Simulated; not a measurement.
Calculated with an electronic-structure code (gas phase, PBE0-D4/def2-TZVP geometries, no zero-point term in ΔE). CCSD(T)/CBS adds triple-zeta CCSD(T) − MP2 to the extrapolated MP2 energy (def2 sets, frozen cores). Functionals use def2-TZVPP. B3LYP here is the variant with VWN-RPA as its local correlation; programs differ in this. Each species was taken in one conformer, which may not be the lowest.

Consider the redistribution: `[SiH3]C[SiH]1CO1` + `NN[SiH3]` → `[SiH3]N[SiH]1CO1` + `NC[SiH3]`.

| level | ΔE (kJ/mol) |
| --- | --- |
| PBE0-D4 | -142.8 |
| B3LYP-D4 | -149.4 |
| ωB97M-V | -149.7 |
| B3LYP | -149.8 |
| MP2/def2-TZVPP | -160.3 |
| CCSD(T)/def2-TZVPP | -155.9 |
| HF/CBS(def2) | -167.7 |
| MP2/CBS(def2) | -161.3 |

(1) What does CCSD(T)/CBS give? (Best estimate.)

Largest T1 diagnostic among the species: 0.013.

## Answers

(1) The program gave: -156.9 kJ/mol. The listed levels differ from it by 14.1, 7.5, 7.2, 7.1, -3.4, 1.0, -10.8, -4.4 kJ/mol.

From PBE to PBE0 (25 % exact exchange), in def2-TZVPP and without D4, ΔE moves by −6.1 kJ/mol. In def2-TZVPP, CCSD(T) changes the Hartree–Fock value by +10.5 kJ/mol (the triples alone add +1.9 kJ/mol) and MP2 changes it by +6.1 kJ/mol.

CCSD(T)/CBS has its own doubt, a few kJ/mol and more with outer-core shells, so smaller differences from it don't rank the levels.

Wall times of runs on species here (9 to 13 atoms): PBE0-D4/def2-TZVPP single point (4 runs), 1.6 to 4.1 s each; CCSD(T)/def2-TZVPP single point (4 runs), 17 s to 4.2 min each. They ran on 2 to 4 threads of Arm Neoverse V1 or Arm Neoverse V2 (where recorded). Some hosts were shared with other jobs. The program was a development build.
